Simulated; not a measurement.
Relaxation of C₂H₄BP (8 atoms, charge 0, multiplicity 1), to a largest force component of 0.02 eV/Å in at most 50 steps.

Level of theory: RKS B3LYP/STO-3G.

```xyz
8
Properties=species:S:1:pos:R:3
C 0.158 1.214 -1.758
C 0.112 0.853 -0.636
B 0.091 0.341 0.796
P 0.442 -1.530 1.170
H 0.106 1.607 -2.785
H 0.031 1.119 1.705
H 0.109 -1.959 -0.184
H -0.957 -1.703 1.636
```

Question: Where does it end, and by what steps?

Answer: It converged. Limits of this set-up: minimal basis. After 8 steps the energy has fallen by 0.373 eV; H8 moved furthest, 0.50 Å.

```tsv
step	energy less start (eV)	largest force component (eV/Å)	accepted
0	0.0000	5.135	yes
1	-0.1942	1.491	yes
2	-0.3065	0.601	yes
3	-0.3593	0.352	yes
4	-0.3640	0.238	yes
5	-0.3668	0.124	yes
6	-0.3724	0.044	yes
7	-0.3731	0.031	yes
8	-0.3732	0.007	yes
```

```xyz
8
Properties=species:S:1:pos:R:3
C 0.212 1.346 -1.811
C 0.135 0.880 -0.690
B 0.020 0.291 0.691
P 0.430 -1.488 1.047
H 0.281 1.765 -2.806
H -0.207 1.007 1.592
H -0.191 -2.103 -0.052
H -0.589 -1.757 1.974
```

Whether the end is a true minimum wasn't checked by a vibrational analysis.

Run time: 14 s on 1 thread of Arm Neoverse V1, with other jobs on the host, peak memory 0.11 GiB.
